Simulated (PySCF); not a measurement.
Isomers of C8H6N2S, mass 162.025 u with the commonest isotopes. Level of theory: PBE0/pcSseg-1 in PySCF (dipole) on a GFN2-xTB geometry, gas phase. One conformer each, none proved a minimum here; rigid rotors.

**Question.** Order these by rotational constant B, largest first.
A. `[cH:1]1[cH:2][cH:3][c:4](-[c:5]2[cH:6][s:7][n:8][n:9]2)[cH:10][cH:11]1` with C3–C4–C5–C6 180°
B. `[cH:1]1[cH:2][cH:3][c:4](-[c:5]2[cH:6][n:7][n:8][s:9]2)[cH:10][cH:11]1` with C3–C4–C5–C6 180° (5-phenyl-1,2,3-thiadiazole)
C. `[cH:1]1[cH:2][cH:3][c:4](-[c:5]2[n:6][n:7][cH:8][s:9]2)[cH:10][cH:11]1` with C3–C4–C5–N6 180°

**Answer.** C (630.2 MHz), B (613.5 MHz), A (544.9 MHz).

**Question.** Order these by dipole moment, largest first.
A. `[cH:1]1[cH:2][cH:3][c:4](-[c:5]2[n:6][n:7][cH:8][s:9]2)[cH:10][cH:11]1` with C3–C4–C5–N6 180°
B. `[cH:1]1[cH:2][cH:3][c:4](-[c:5]2[cH:6][n:7][n:8][s:9]2)[cH:10][cH:11]1` with C3–C4–C5–C6 180°
C. `[cH:1]1[cH:2][cH:3][c:4](-[c:5]2[cH:6][s:7][n:8][n:9]2)[cH:10][cH:11]1` with C3–C4–C5–C6 180°

**Answer.** B (4.72 D), C (3.35 D), A (3.20 D).

**Question.** Order these by rotational constant A, smallest first.
A. `[cH:1]1[cH:2][cH:3][c:4](-[c:5]2[cH:6][s:7][n:8][n:9]2)[cH:10][cH:11]1` with C3–C4–C5–C6 180°
B. `[cH:1]1[cH:2][cH:3][c:4](-[c:5]2[cH:6][n:7][n:8][s:9]2)[cH:10][cH:11]1` with C3–C4–C5–C6 180° (5-phenyl-1,2,3-thiadiazole)
C. `[cH:1]1[cH:2][cH:3][c:4](-[c:5]2[n:6][n:7][cH:8][s:9]2)[cH:10][cH:11]1` with C3–C4–C5–N6 180°

**Answer.** C (2833 MHz), B (2918 MHz), A (3387 MHz).

```json
{"SMILES": "c1ccc(-c2csnn2)cc1", "point group": "Cs", "Ia (u·Å²)": "149.20", "Ib (u·Å²)": "927.47", "Ic (u·Å²)": "1076.67", "κ": "-0.95", "μa (D)": "1.30", "μb (D)": "3.09", "μc (D)": "0.00"}
{"SMILES": "c1ccc(-c2nncs2)cc1", "point group": "Cs", "Ia (u·Å²)": "178.40", "Ib (u·Å²)": "801.95", "Ic (u·Å²)": "980.35", "κ": "-0.90", "μa (D)": "1.47", "μb (D)": "2.84", "μc (D)": "0.00"}
{"SMILES": "c1ccc(-c2cnns2)cc1", "point group": "Cs", "Ia (u·Å²)": "173.21", "Ib (u·Å²)": "823.70", "Ic (u·Å²)": "996.91", "κ": "-0.91", "μa (D)": "4.72", "μb (D)": "0.22", "μc (D)": "0.00"}
```

Time and hardware: 3 timed runs behind this (PBE0/pcSseg-1 NMR shielding; inputs of 17 atoms) needed 45 to 52 s of wall time each, on one thread of Arm Neoverse V1 or Arm Neoverse V2. The hosts were shared with other jobs, which can slow a run.
